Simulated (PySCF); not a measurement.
Gas-phase reaction: 4 InCH₃ + C₂H₅OH ⇌ 4 InH₃ + C₆H₅OH (phenol)

Computed with PySCF and rigid-rotor harmonic-oscillator thermochemistry at 1 bar. † marks an energy on the PBE0/def2-TZVP geometry and frequencies. All species are closed-shell singlets. B3LYP is the form with VWN-RPA correlation. In: scalar-relativistic def2 core potential, no spin-orbit coupling. InCH₃, InH₃: computed as isolated molecules; such fragments, hydroxides, amides, oligomers or adducts are transient or little studied in the gas.

LDA/def2-TZVP† gives ΔH°(298 K) = 204 kJ.

### Question
What do HF/def2-TZVP†, BLYP/def2-TZVP†, B3LYP/def2-TZVP† give?

### Answer
HF/def2-TZVP†: 257 kJ; BLYP/def2-TZVP†: 354 kJ; B3LYP/def2-TZVP†: 332 kJ. For scale, ΔH°(298 K) is 204 kJ at this level, 249 kJ at ωB97M-V/def2-TZVP†, and runs from 204 to 354 kJ over the 16 levels computed.
